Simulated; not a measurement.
Two structures, one formula

The two ends of one reaction step of CH6O2SSi, singlet (PBE0-D4/def2-TZVP).

A:

H1  (-0.711, -1.229, -0.572)
O2  (-0.870, -0.487, 0.085)
C3  (0.194, 0.268, 0.212)
Si4  (-0.051, 1.698, 1.447)
S5  (1.621, 0.060, -0.576)
H6  (0.739, -1.831, -1.648)
O7  (-0.110, -2.315, -1.651)
H8  (-1.186, 2.530, 0.972)
H9  (1.193, 2.493, 1.520)
H10  (-0.389, 1.114, 2.770)
H11  (-0.430, -2.299, -2.557)
(Å)

B:

```xyz
11
angstrom
H -0.7410 -1.9126 -1.0916
O -0.9468 -0.4374 0.1109
C 0.0368 0.2565 0.2640
Si -0.0220 1.7485 1.4795
S 1.5736 0.0057 -0.5610
H 1.1655 -1.0831 -1.2719
O -0.2097 -2.4398 -1.7114
H -1.0927 2.6557 1.0023
H 1.2889 2.4420 1.5000
H -0.3568 1.2075 2.8179
H -0.6959 -2.4433 -2.5387
```

Computed with an electronic-structure code (basis: def2-TZVPP); correlated methods freeze the cores. B3LYP uses VWN-RPA correlation.

(1) Which structure is lower at CCSD(T), and by how much? (An estimate is asked for; the value comes from the calculation.)

The T1 diagnostic stays at or below 0.017.

Results:

(1) By the calculation: A, by 2.70 kcal/mol (electronic energy, against the other). By their contacts, A is a complex of CH₄OSSi ([OH][C]([SiH3])[S]) + H₂O and B is a complex of CH₄OSSi ([O][C]([SiH3])[SH]) + H₂O.

All methods give the same order:

```tsv
method	E(B) − E(A) (kcal/mol)
SPW92	5.94
PBE-D4	2.16
BLYP-D4	0.79
r2SCAN-D4	2.29
B97M-V	1.38
PBE0-D4	3.12
B3LYP-D4	1.84
r2SCAN0-D4	3.26
BHLYP-D4	2.48
CAM-B3LYP-D4	2.41
wB97X-V	1.86
wB97M-V	3.01
B2PLYP	2.27
PBE-QIDH	3.69
RPA on PBE	1.97
HF	0.69
MP2	3.51
CCSD	2.23
CCSD(T)	2.70
```

Labels in which every atom is bracketed show which atoms are joined, not bond orders.

For scale, one of the runs: CCSD(T)/def2-TZVPP, 261 basis functions, launched by `dft run in.yaml --threads 8 --pin off --events-out ev --progress --plain --max-ram 19148MiB`. The run took 89 s on 8 CPU threads of an AMD EPYC 7R43 (shared host), with 6.2 GiB of host memory at its peak.
